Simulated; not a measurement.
Neutral radium, configuration [Rn] 7s1 7p1 (not the ground configuration).

Method: scalar-relativistic Kohn-Sham, r2SCAN, spin-polarised, spherical densities, finite nucleus; open shells are filled with parallel spins first (spin-orbit coupling, left out, can overturn this in heavy ions); meta-GGA in the generalised Kohn-Sham scheme; Fermi nuclear charge, rms radius 5.7211 fm; computed with a radial shooting solver on a logarithmic mesh with Libxc functionals.

Energy parts (hartree):
| part | energy |
|---|---|
| total | -24965.8725 |
| kinetic | 28833.7985 |
| electron-nucleus | -62759.7916 |
| Hartree | 9396.8131 |
| exchange-correlation | -436.6925 |

Orbitals (lengths in bohr, moments of r in powers of bohr; <r^-3> diverges for s and p1/2; r(90%) holds 90 % of the orbital's charge):
orbital	occ.	eigenvalue (hartree)	<r>	r(90%)	<r^4>	<r^-3>
1s up	1	-3830.867	0.01457	0.0269	2.477e-07	-
1s down	1	-3830.867	0.01457	0.0269	2.477e-07	-
2s up	1	-705.3542	0.06119	0.0954	0.00003463	-
2s down	1	-705.3541	0.06119	0.0954	0.00003463	-
2p up	3	-594.4880	0.05640	0.0922	0.00003028	39430
2p down	3	-594.4879	0.05640	0.0922	0.00003028	39430
3s up	1	-175.5128	0.1577	0.232	0.001225	-
3s down	1	-175.5126	0.1577	0.232	0.001225	-
3p up	3	-144.2447	0.1610	0.241	0.001420	9420
3p down	3	-144.2445	0.1610	0.241	0.001420	9420
3d up	5	-115.1209	0.1463	0.226	0.001095	1084
3d down	5	-115.1207	0.1463	0.226	0.001095	1084
4s up	1	-43.39800	0.3438	0.492	0.02545	-
4s down	1	-43.39757	0.3438	0.492	0.02545	-
4p up	3	-33.12707	0.3683	0.532	0.03471	2411
4p down	3	-33.12661	0.3683	0.532	0.03471	2411
4d up	5	-22.08186	0.3841	0.569	0.04476	250.5
4d down	5	-22.08134	0.3841	0.569	0.04476	250.5
4f up	7	-10.16505	0.3878	0.605	0.05776	54.22
4f down	7	-10.16452	0.3878	0.605	0.05776	54.23
5s up	1	-9.10017	0.7337	1.04	0.5109	-
5s down	1	-9.09931	0.7337	1.04	0.5108	-
5p up	3	-6.03822	0.8264	1.18	0.8492	522.0
5p down	3	-6.03735	0.8263	1.18	0.8484	522.0
5d up	5	-2.64501	0.9962	1.46	1.992	42.24
5d down	5	-2.64316	0.9957	1.46	1.990	42.27
6s up	1	-1.36627	1.682	2.40	14.57	-
6s down	1	-1.36288	1.686	2.41	14.73	-
6p up	3	-0.67544	2.088	3.03	37.49	75.30
6p down	3	-0.67276	2.077	3.00	35.39	75.51
7s up	1	-0.16114	4.750	6.88	961.4	-
7p up	1	-0.06821	6.300	9.14	3002	6.212

The highest occupied level is 7p up at -1.856 eV. The density falls to 0.001 e/bohr^3 at r = 5.63 bohr. The electron density at the nucleus is 4.846e+06 e/bohr^3 (large components only). Summed over all electrons, <r^2> = 128.6 bohr^2, which gives a Langevin (diamagnetic) susceptibility term of -102 x 10^-6 cm^3/mol.

Run time: the calculation behind this needed 0.26 s of wall time on one thread (processor not recorded).
